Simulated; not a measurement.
Effect of the nuclear size on the hassium ion Hs+, [Rn] 5f14 6d5 7s2. Calculated with a radial shooting solver on a logarithmic mesh with Libxc functionals: Dirac Kohn-Sham, BLYP, spin-unpolarised, spherical densities, finite nucleus; open shells fill j = l - 1/2 first; Fermi nuclear charge, rms radius 5.97 fm. The rms radius is varied about that value; shifts are against it.

\begin{tabular}{lrrrrrrrrr}
rms radius (fm) & total energy shift (eV) & density at nucleus (e/bohr^3) & 1s1/2 shift (meV) & 2s1/2 shift (meV) & 6s1/2 shift (meV) & 6p1/2 shift (meV) & 7s1/2 shift (meV) & 6d5/2 shift (meV) & 7p1/2 (empty) shift (meV) \\ \hline
5.3461 & -349 & 2.699e+07 & -127000 & -25700 & -112 & -9.11 & -11.8 & 5.40 & 0.866 \\
5.7339 & -132 & 2.545e+07 & -47800 & -9690 & -42.1 & -3.45 & -4.46 & 2.04 & 0.326 \\
5.9666 & 0 & 2.461e+07 & 0.000 & 0.000 & 0.000 & 0.000 & 0.000 & 0.000 & 0.000 \\
6.2172 & 143 & 2.377e+07 & 51800 & 10500 & 45.6 & 3.75 & 4.83 & -2.21 & -0.352 \\
7.1898 & 704 & 2.102e+07 & 256000 & 51800 & 225 & 18.7 & 23.8 & -10.9 & -1.72 \\
\end{tabular}

Slopes of the eigenvalues against <r^2> in GHz/fm^2, as finite differences over the two radii next to the reference (eigenvalue slopes, not the field-shift constants of lines): 1s1/2 4170000, 2s1/2 845000, 6s1/2 3670, 6p1/2 301, 7s1/2 389, 6d5/2 -178, 7p1/2 (empty) -28.4.

Time and hardware: 5 timed runs behind this took 0.23 to 0.24 s of wall time each (median 0.24 s), on one thread (processor not recorded).
